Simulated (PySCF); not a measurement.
[Ra(NH3)6]2+ at several levels of theory

Computed with PySCF 2.14.0 (density fitting, no spin-orbit coupling) at the geometry relaxed with r2SCAN:

```xyz
25
[Ra(NH3)6]2+ (singlet)
Ra    0.0000    0.0000    0.0000
N     0.0031    0.0049    3.0498
H     0.8079    0.4704    3.4828
H    -0.8011    0.4694    3.4850
H     0.0043   -0.9235    3.4855
N    -0.0031   -0.0049   -3.0498
H     0.8011   -0.4694   -3.4850
H    -0.8079   -0.4704   -3.4828
H    -0.0043    0.9235   -3.4855
N     3.0496   -0.0011    0.0011
H     3.4840   -0.4649    0.8062
H     3.4864   -0.4641   -0.8030
H     3.4819    0.9289    0.0018
N     0.0012    3.0496    0.0038
H     0.4563    3.4822    0.8146
H     0.4728    3.4880   -0.7945
H    -0.9288    3.4819   -0.0040
N    -3.0496    0.0011   -0.0011
H    -3.4864    0.4641    0.8030
H    -3.4840    0.4649   -0.8062
H    -3.4819   -0.9289   -0.0018
N    -0.0012   -3.0496   -0.0038
H    -0.4728   -3.4880    0.7945
H    -0.4563   -3.4822   -0.8146
H     0.9288   -3.4819    0.0040
```

| level | basis | state | HOMO (eV) | gap (eV) | charge on Ra1 (e) | dipole about the centre of mass (D) | largest force component (eV/Å) |
| --- | --- | --- | --- | --- | --- | --- | --- |
| r2SCAN | Ra CRENBL with ECP78, N def2-SVP, H def2-SVP | singlet | -14.02 | 7.12 | 1.17 | 0.00 | 0.03 |
| BP86 | the same | singlet | -13.73 | 6.39 | 1.07 | 0.00 | 0.42 |
| TPSSh | the same | singlet | -14.43 | 7.34 | 1.16 | 0.00 | 0.10 |
| PBE | the same | singlet | -13.64 | 6.06 | 1.03 | 0.00 | 0.39 |
| r2SCAN | Ra CRENBL with ECP78, N def2-TZVP, H def2-TZVP | singlet | -14.19 | 7.08 | 1.66 | 0.00 | 0.45 |

Charges are Mulliken's, which hang on the basis. The relaxation used the grid (50, 194), these runs (75, 302) or, all-electron (x2c bases, spin-free X2C Hamiltonian), (99, 590).

Task: What does TPSS with Ra CRENBL with ECP78, N def2-SVP, H def2-SVP give here?

Result: state singlet, HOMO (eV) -13.80, gap (eV) 6.45, charge on Ra1 (e) 1.11, dipole about the centre of mass (D) 0.00, largest force component (eV/Å) 0.25. Time: 32 s on 4 threads of Arm Neoverse V1 (shared host), from an already converged density.

In the first row's basis the gap widens with exact exchange: 6.1 to 7.1 eV for PBE, BP86, TPSS, r2SCAN (none); 7.3 eV for TPSSh (a fixed share).

No frequency check is given that shows the relaxed geometry to be a minimum.
